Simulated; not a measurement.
Values are calculated unless marked as measured or tabulated.
Ionisation ladder of plutonium, from Pu XXIII to Pu XLIV. Each ion is in the ground configuration listed by NIST, and IE = E(next ion) - E(this ion). Level of theory: scalar-relativistic Kohn-Sham, LDA (Slater exchange, VWN5 correlation), spin-polarised, spherical densities, finite nucleus; open shells are filled with parallel spins first (spin-orbit coupling, left out, can overturn this in heavy ions); Fermi nuclear charge, rms radius 5.8948 fm (a radial shooting solver on a logarithmic mesh with Libxc functionals).

| species | configuration | E (hartree) | IE, Delta-SCF (eV) | -e(HOMO) (eV) | HOMO | <r> HOMO (bohr) | IE, NIST (eV) | kind | error (eV) |
|---|---|---|---|---|---|---|---|---|---|
| Pu XXIII | [Xe] 4f14 5d4 | -29360.7666 | 572.26 | 557.69 | 5d up | 0.747 | 575 | theory | -2.7 |
| Pu XXIV | [Xe] 4f14 5d3 | -29339.7365 | 602.33 | 587.63 | 5d up | 0.740 | 605 | theory | -2.7 |
| Pu XXV | [Xe] 4f14 5d2 | -29317.6012 | 632.67 | 617.85 | 5d up | 0.733 | 637 | theory | -4.3 |
| Pu XXVI | [Xe] 4f14 5d1 | -29294.3510 | 663.24 | 648.34 | 5d up | 0.726 | 668 | theory | -4.8 |
| Pu XXVII | [Xe] 4f14 | -29269.9774 | 830.32 | 814.26 | 5p | 0.662 | 820 | theory | +10.3 |
| Pu XXVIII | [Kr] 4d10 4f14 5s2 5p5 | -29239.4637 | 863.81 | 847.75 | 5p down | 0.657 | 850 | theory | +13.8 |
| Pu XXIX | [Kr] 4d10 4f14 5s2 5p4 | -29207.7193 | 897.17 | 881.23 | 5p down | 0.652 | 890 | theory | +7.2 |
| Pu XXX | [Kr] 4d10 4f14 5s2 5p3 | -29174.7490 | 938.04 | 921.53 | 5p up | 0.648 | 930 | theory | +8.0 |
| Pu XXXI | [Kr] 4d10 4f14 5s2 5p2 | -29140.2769 | 972.50 | 956.02 | 5p up | 0.644 | 1030 | theory | -57.5 |
| Pu XXXII | [Kr] 4d10 4f14 5s2 5p1 | -29104.5380 | 1006.8 | 990.46 | 5p up | 0.639 | 1070 | theory | -63.2 |
| Pu XXXIII | [Kr] 4d10 4f14 5s2 | -29067.5392 | 1178.6 | 1160.9 | 5s | 0.587 | 1180 | theory | -1.4 |
| Pu XXXIV | [Kr] 4d10 4f14 5s1 | -29024.2278 | 1218.9 | 1201.1 | 5s up | 0.583 | 1220 | theory | -1.1 |
| Pu XXXV | [Kr] 4d10 4f14 | -28979.4336 | 1441.1 | 1409.0 | 4f | 0.325 | 1340 | theory | +101.1 |
| Pu XXXVI | [Kr] 4d10 4f13 | -28926.4752 | 1506.8 | 1474.3 | 4f down | 0.322 | 1420 | theory | +86.8 |
| Pu XXXVII | [Kr] 4d10 4f12 | -28871.0995 | 1573.6 | 1540.6 | 4f down | 0.318 | 1500 | theory | +73.6 |
| Pu XXXVIII | [Kr] 4d10 4f11 | -28813.2698 | 1641.4 | 1607.9 | 4f down | 0.315 | 1580 | theory | +61.4 |
| Pu XXXIX | [Kr] 4d10 4f10 | -28752.9498 | 1710.1 | 1676.2 | 4f down | 0.312 | 1660 | theory | +50.1 |
| Pu XL | [Kr] 4d10 4f9 | -28690.1043 | 1779.8 | 1745.4 | 4f down | 0.309 | 1740 | theory | +39.8 |
| Pu XLI | [Kr] 4d10 4f8 | -28624.6989 | 1850.3 | 1815.6 | 4f down | 0.306 | 1820 | theory | +30.3 |
| Pu XLII | [Kr] 4d10 4f7 | -28556.7000 | 1938.7 | 1903.0 | 4f up | 0.302 | 1890 | theory | +48.7 |
| Pu XLIII | [Kr] 4d10 4f6 | -28485.4543 | 2012.2 | 1976.0 | 4f up | 0.300 | 1990 | theory | +22.2 |
| Pu XLIV | [Kr] 4d10 4f5 | -28411.5086 | 2086.6 | 2050.0 | 4f up | 0.297 | 2070 | theory | +16.6 |

Reference values: NIST Atomic Spectra Database (exp. = measured, semi-emp. = semi-empirical, theory = theoretical value adopted there). The ionisation energy per charge of the ion left behind rises most, in proportion, at Pu XXVII ([Xe] 4f14), from 25.509 to 30.753 eV. Open shells are spherical and high-spin; term and fine-structure splittings are not resolved. Spin-orbit splitting is averaged out at the scalar-relativistic level.

Run times: 23 timed runs behind this needed 0.21 to 0.29 s of wall time each (median 0.23 s), on one thread (processor not recorded).
